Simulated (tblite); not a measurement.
A geometry optimisation, step by step.

Species: C₄H₁₂ClNSi₂.
Numbering: `[CH3:1][N:2]1[CH2:3][Si@@H:4]([Cl:5])[CH2:6][Si@H:7]1[CH3:8]` (hydrogens: H9, H10, H11 on C1; H12, H13 on C3; H14 on Si4; H15, H16 on C6; H17 on Si7; H18, H19, H20 on C8)

Computed with GFN2-xTB (tblite), gas phase: L-BFGS steps from a force-field or distance-geometry start until the largest atomic force falls under 0.01 eV/Å. 10 of its 189 geometries are shown.

Step 0: E = -697.4935 eV, largest atomic force 2.128 eV/Å
```
atom  x, y, z in Å  |  force x, y, z in eV/Å
C1     -0.559    1.343    1.068   -1.069   1.070   0.341
N2      0.271    0.185    1.180    0.793  -0.571  -0.415
C3     -0.560   -0.977    1.482   -0.651  -0.004   0.694
Si4    -1.455   -1.415   -0.108   -1.557  -1.197  -0.820
Cl5    -3.463   -0.899   -0.090    0.570  -0.199  -0.004
C6     -0.461   -0.497   -1.397    0.069   0.261  -0.015
Si7     1.090   -0.235   -0.359   -0.555  -0.209   1.206
C8      2.201    1.080   -0.999    1.624   0.491  -0.914
H9     -0.017    2.254    0.774    0.123  -0.498   0.099
H10    -1.388    1.212    0.324    0.346   0.095   0.482
H11    -1.067    1.589    2.040    0.479  -0.373  -0.561
H12     0.056   -1.864    1.744   -0.251   0.852   0.289
H13    -1.314   -0.733    2.283    1.054  -0.271  -0.296
H14    -1.292   -2.859   -0.427   -0.210   0.291   0.180
H15    -0.275   -1.075   -2.295   -0.324   0.426  -0.159
H16    -0.882    0.504   -1.547    0.048  -0.481  -0.740
H17     1.716   -1.544   -0.190    0.212  -0.024   0.147
H18     2.395    0.838   -2.080   -0.148   0.514   1.030
H19     1.805    2.103   -0.916    0.372  -0.544  -0.084
H20     3.194    1.000   -0.488   -0.926   0.373  -0.461
```

Step 21: E = -698.0725 eV, largest atomic force 0.235 eV/Å
```
atom  x, y, z in Å  |  force x, y, z in eV/Å
C1     -0.499    1.417    1.190   -0.002  -0.008   0.002
N2      0.224    0.169    1.089   -0.038  -0.111   0.001
C3     -0.645   -0.969    1.389   -0.080  -0.058   0.028
Si4    -1.569   -1.558   -0.198    0.151   0.052   0.018
Cl5    -3.515   -0.998   -0.180   -0.016   0.065  -0.035
C6     -0.475   -0.645   -1.461    0.024  -0.007  -0.036
Si7     1.069   -0.182   -0.395   -0.173  -0.146  -0.062
C8      2.246    1.155   -1.031   -0.069  -0.048   0.043
H9      0.151    2.240    0.906    0.041   0.022   0.048
H10    -1.382    1.430    0.538   -0.044   0.044   0.022
H11    -0.837    1.565    2.218    0.038   0.028   0.016
H12    -0.008   -1.785    1.740   -0.021   0.065   0.011
H13    -1.314   -0.706    2.211    0.059   0.016   0.009
H14    -1.567   -3.014   -0.351    0.055   0.049   0.016
H15    -0.278   -1.226   -2.357    0.060   0.003   0.050
H16    -0.976    0.269   -1.790    0.075  -0.067  -0.039
H17     1.850   -1.386   -0.051   -0.032   0.024  -0.098
H18     2.496    0.977   -2.071   -0.004  -0.016   0.051
H19     1.860    2.163   -0.949   -0.048   0.008   0.006
H20     3.161    1.096   -0.451    0.024   0.083  -0.053
```

Step 42: E = -698.1828 eV, largest atomic force 0.162 eV/Å
```
atom  x, y, z in Å  |  force x, y, z in eV/Å
C1     -0.250    1.470    1.457    0.048  -0.028  -0.016
N2      0.129    0.171    0.966    0.083  -0.096  -0.062
C3     -0.784   -0.915    1.301   -0.020   0.044  -0.003
Si4    -1.596   -1.594   -0.297   -0.106   0.034  -0.006
Cl5    -3.462   -0.838   -0.551    0.039  -0.005   0.017
C6     -0.395   -0.928   -1.605    0.050  -0.028   0.151
Si7     0.980   -0.183   -0.488    0.129   0.058   0.006
C8      2.032    1.287   -1.048   -0.048  -0.053   0.021
H9      0.502    2.204    1.177   -0.013  -0.048  -0.063
H10    -1.219    1.774    1.051   -0.060   0.121   0.051
H11    -0.312    1.457    2.547   -0.046  -0.025   0.062
H12    -0.196   -1.706    1.777   -0.024  -0.049  -0.004
H13    -1.502   -0.575    2.043   -0.104   0.061   0.080
H14    -1.702   -3.048   -0.226   -0.017  -0.051  -0.036
H15    -0.002   -1.733   -2.212    0.052  -0.066  -0.114
H16    -0.867   -0.225   -2.285    0.010   0.081   0.032
H17     1.844   -1.337   -0.150    0.074   0.062  -0.031
H18     2.444    1.110   -2.035   -0.050   0.027   0.014
H19     1.484    2.224   -1.062    0.026  -0.083  -0.071
H20     2.866    1.395   -0.363   -0.023   0.044  -0.028
```

Step 63: E = -698.3932 eV, largest atomic force 0.178 eV/Å
```
atom  x, y, z in Å  |  force x, y, z in eV/Å
C1      0.183    1.270    1.780   -0.063  -0.090  -0.011
N2     -0.044    0.196    0.844    0.008   0.097   0.029
C3     -1.101   -0.740    1.184    0.005   0.043  -0.054
Si4    -1.657   -1.578   -0.447    0.131   0.120   0.008
Cl5    -3.306   -0.609   -1.112    0.014  -0.007  -0.046
C6     -0.137   -1.238   -1.529    0.020   0.057  -0.018
Si7     1.036   -0.197   -0.431   -0.098   0.012   0.021
C8      1.625    1.428   -1.207    0.004   0.028   0.006
H9      0.990    1.897    1.408   -0.050  -0.030   0.059
H10    -0.720    1.885    1.870    0.032  -0.051   0.057
H11     0.458    0.906    2.777   -0.038  -0.038  -0.037
H12    -0.753   -1.462    1.938   -0.073   0.065  -0.056
H13    -1.940   -0.190    1.624    0.072   0.018   0.089
H14    -2.031   -2.978   -0.288    0.024  -0.087   0.047
H15     0.348   -2.157   -1.844   -0.013   0.014   0.004
H16    -0.394   -0.697   -2.440   -0.010  -0.076   0.072
H17     2.202   -1.014   -0.026    0.010  -0.021  -0.016
H18     2.246    1.239   -2.074    0.006   0.010  -0.052
H19     0.774    2.027   -1.520    0.076   0.028  -0.022
H20     2.216    2.020   -0.511   -0.058  -0.091  -0.078
```

Step 84: E = -698.4462 eV, largest atomic force 0.048 eV/Å
```
atom  x, y, z in Å  |  force x, y, z in eV/Å
C1      0.293    1.124    1.942   -0.007  -0.002   0.022
N2     -0.067    0.265    0.845   -0.003   0.032   0.021
C3     -1.201   -0.593    1.118   -0.005  -0.013   0.008
Si4    -1.655   -1.524   -0.482   -0.021  -0.026  -0.034
Cl5    -3.205   -0.608   -1.405   -0.002  -0.023   0.019
C6     -0.061   -1.300   -1.473   -0.001   0.010  -0.007
Si7     1.020   -0.122   -0.430   -0.002  -0.001  -0.005
C8      1.506    1.468   -1.343   -0.017   0.018  -0.004
H9      1.098    1.786    1.633   -0.012  -0.010   0.022
H10    -0.568    1.730    2.244    0.024   0.002  -0.016
H11     0.627    0.552    2.817   -0.004   0.002  -0.024
H12    -0.963   -1.296    1.929    0.004  -0.006   0.024
H13    -2.030    0.023    1.482   -0.005   0.020   0.001
H14    -2.047   -2.908   -0.198    0.006   0.026  -0.013
H15     0.449   -2.245   -1.629    0.010   0.008   0.007
H16    -0.253   -0.889   -2.461    0.005  -0.004  -0.011
H17     2.233   -0.848    0.010    0.017   0.009  -0.008
H18     2.174    1.254   -2.171   -0.004  -0.015   0.001
H19     0.631    1.973   -1.741   -0.002   0.004  -0.025
H20     2.015    2.168   -0.690    0.020  -0.030   0.019
```

Step 104: E = -698.4486 eV, largest atomic force 0.013 eV/Å
```
atom  x, y, z in Å  |  force x, y, z in eV/Å
C1      0.287    1.119    1.951    0.001   0.003   0.001
N2     -0.074    0.272    0.846    0.001   0.000  -0.001
C3     -1.208   -0.589    1.117   -0.004   0.005  -0.002
Si4    -1.657   -1.529   -0.482    0.002   0.006   0.002
Cl5    -3.238   -0.647   -1.381    0.001  -0.007  -0.002
C6     -0.067   -1.289   -1.476    0.003  -0.007  -0.005
Si7     1.010   -0.107   -0.434   -0.001  -0.011   0.000
C8      1.518    1.472   -1.354    0.001  -0.006   0.001
H9      1.109    1.767    1.658    0.005   0.008   0.002
H10    -0.564    1.740    2.247    0.005   0.002  -0.004
H11     0.601    0.534    2.825   -0.003  -0.006   0.003
H12    -0.971   -1.285    1.934   -0.003  -0.002  -0.002
H13    -2.039    0.029    1.476   -0.001  -0.001  -0.006
H14    -2.021   -2.920   -0.204   -0.002  -0.004   0.010
H15     0.450   -2.232   -1.624    0.006   0.012  -0.001
H16    -0.259   -0.888   -2.468   -0.001   0.010   0.003
H17     2.229   -0.825    0.003   -0.002  -0.002  -0.003
H18     2.176    1.234   -2.183   -0.001   0.001  -0.001
H19     0.659    2.003   -1.753   -0.003   0.001   0.008
H20     2.054    2.152   -0.701   -0.003  -0.001  -0.002
```

Step 125: E = -698.4507 eV, largest atomic force 0.033 eV/Å
```
atom  x, y, z in Å  |  force x, y, z in eV/Å
C1      0.277    1.133    1.944    0.011  -0.030  -0.010
N2     -0.077    0.277    0.841   -0.006   0.000   0.001
C3     -1.215   -0.579    1.113    0.006   0.004   0.007
Si4    -1.644   -1.558   -0.468    0.009  -0.003   0.002
Cl5    -3.290   -0.781   -1.347   -0.008  -0.002   0.001
C6     -0.092   -1.251   -1.502   -0.001   0.000  -0.002
Si7     1.008   -0.115   -0.434   -0.019   0.005  -0.002
C8      1.554    1.461   -1.336    0.008  -0.010  -0.001
H9      1.144    1.730    1.678   -0.006   0.004  -0.002
H10    -0.553    1.803    2.188   -0.010  -0.001  -0.010
H11     0.515    0.549    2.841    0.016   0.006   0.005
H12    -0.984   -1.258    1.947   -0.018   0.009  -0.007
H13    -2.053    0.043    1.449    0.014   0.007  -0.002
H14    -1.926   -2.961   -0.157    0.001  -0.006  -0.002
H15     0.427   -2.177   -1.730    0.009   0.000   0.012
H16    -0.326   -0.790   -2.457   -0.004   0.010  -0.001
H17     2.206   -0.870   -0.001   -0.002   0.001  -0.003
H18     2.154    1.212   -2.204    0.002   0.006  -0.001
H19     0.707    2.050   -1.674   -0.006  -0.006   0.004
H20     2.160    2.092   -0.695    0.006   0.004   0.009
```

Step 146: E = -698.4528 eV, largest atomic force 0.018 eV/Å
```
atom  x, y, z in Å  |  force x, y, z in eV/Å
C1      0.290    1.124    1.941   -0.009   0.009  -0.003
N2     -0.062    0.256    0.850   -0.007   0.002  -0.017
C3     -1.248   -0.538    1.092   -0.002  -0.002  -0.005
Si4    -1.624   -1.599   -0.451   -0.003   0.003   0.010
Cl5    -3.361   -1.006   -1.302    0.002  -0.002   0.001
C6     -0.125   -1.205   -1.531   -0.005   0.002   0.004
Si7     1.006   -0.127   -0.439    0.002  -0.012  -0.002
C8      1.594    1.454   -1.305    0.001  -0.009   0.002
H9      1.181    1.690    1.685    0.002  -0.003  -0.002
H10    -0.525    1.826    2.145   -0.004  -0.003   0.017
H11     0.488    0.557    2.858    0.002  -0.001  -0.003
H12    -1.100   -1.174    1.977    0.007   0.001   0.006
H13    -2.079    0.134    1.338   -0.003   0.006   0.001
H14    -1.769   -3.012   -0.093    0.002  -0.007   0.000
H15     0.394   -2.104   -1.849    0.003  -0.004   0.002
H16    -0.411   -0.679   -2.438    0.000   0.007  -0.006
H17     2.183   -0.924   -0.022   -0.002   0.001  -0.004
H18     2.127    1.212   -2.219    0.015   0.010   0.001
H19     0.765    2.105   -1.565   -0.005   0.001  -0.001
H20     2.272    2.019   -0.674    0.004  -0.001  -0.001
```

Step 167: E = -698.4543 eV, largest atomic force 0.020 eV/Å
```
atom  x, y, z in Å  |  force x, y, z in eV/Å
C1      0.281    1.139    1.916    0.001  -0.006   0.009
N2     -0.080    0.277    0.823    0.001   0.001   0.017
C3     -1.260   -0.521    1.080   -0.006   0.000   0.008
Si4    -1.619   -1.624   -0.435   -0.014  -0.003  -0.014
Cl5    -3.400   -1.133   -1.259    0.002   0.001   0.001
C6     -0.158   -1.182   -1.549   -0.003  -0.005  -0.006
Si7     0.996   -0.136   -0.450   -0.007   0.009  -0.003
C8      1.640    1.446   -1.273    0.003   0.010  -0.011
H9      1.158    1.722    1.648   -0.014   0.003  -0.001
H10    -0.542    1.823    2.149    0.009   0.001   0.002
H11     0.509    0.563    2.822    0.002   0.009   0.003
H12    -1.111   -1.132    1.982    0.008  -0.008   0.008
H13    -2.096    0.151    1.307   -0.010   0.002  -0.002
H14    -1.686   -3.037   -0.057    0.006  -0.004   0.008
H15     0.358   -2.064   -1.916    0.000   0.004  -0.005
H16    -0.480   -0.626   -2.426    0.014   0.011  -0.003
H17     2.148   -0.969   -0.035    0.001  -0.008   0.005
H18     2.169    1.213   -2.190    0.006   0.006  -0.004
H19     0.833    2.131   -1.516    0.005  -0.009  -0.008
H20     2.334    1.971   -0.624   -0.005  -0.015  -0.004
```

Step 188: E = -698.4556 eV, largest atomic force 0.010 eV/Å
```
atom  x, y, z in Å  |  force x, y, z in eV/Å
C1      0.257    1.165    1.901   -0.002   0.009   0.003
N2     -0.097    0.289    0.816    0.000  -0.002  -0.001
C3     -1.263   -0.526    1.083   -0.005  -0.004  -0.004
Si4    -1.609   -1.643   -0.426    0.001  -0.008   0.003
Cl5    -3.430   -1.238   -1.206   -0.003   0.003   0.000
C6     -0.192   -1.137   -1.568   -0.004  -0.002  -0.006
Si7     0.984   -0.141   -0.448    0.000  -0.002  -0.001
C8      1.693    1.419   -1.258    0.003   0.002   0.002
H9      1.106    1.778    1.612    0.006   0.000   0.001
H10    -0.583    1.821    2.148   -0.005   0.001   0.001
H11     0.524    0.602    2.804    0.003  -0.003   0.002
H12    -1.100   -1.131    1.987    0.002  -0.001   0.001
H13    -2.110    0.134    1.309    0.002   0.004   0.000
H14    -1.598   -3.058   -0.044    0.005   0.008  -0.002
H15     0.316   -1.992   -2.003    0.002  -0.004  -0.001
H16    -0.546   -0.532   -2.400   -0.001   0.001   0.000
H17     2.102   -1.019   -0.031    0.000   0.002   0.001
H18     2.221    1.170   -2.172   -0.001  -0.003   0.000
H19     0.917    2.138   -1.505   -0.005  -0.002  -0.003
H20     2.402    1.911   -0.601    0.001   0.001   0.004
```

Q: Summarise the path.

A: The energy falls by 0.9621 eV from step 0 to step 188; nine tenths of that is first reached at step 57. It falls at every step. The largest force goes from 2.128 to 0.010 eV/Å. Among the bonds N2–Si7 changes most, from 1.793 to 1.718 Å; the atoms move by 1.153 Å rms after alignment.

The cost below is that of the whole relaxation. On an Arm Neoverse V1 with one thread (shared host), this took 2.0 s wall.
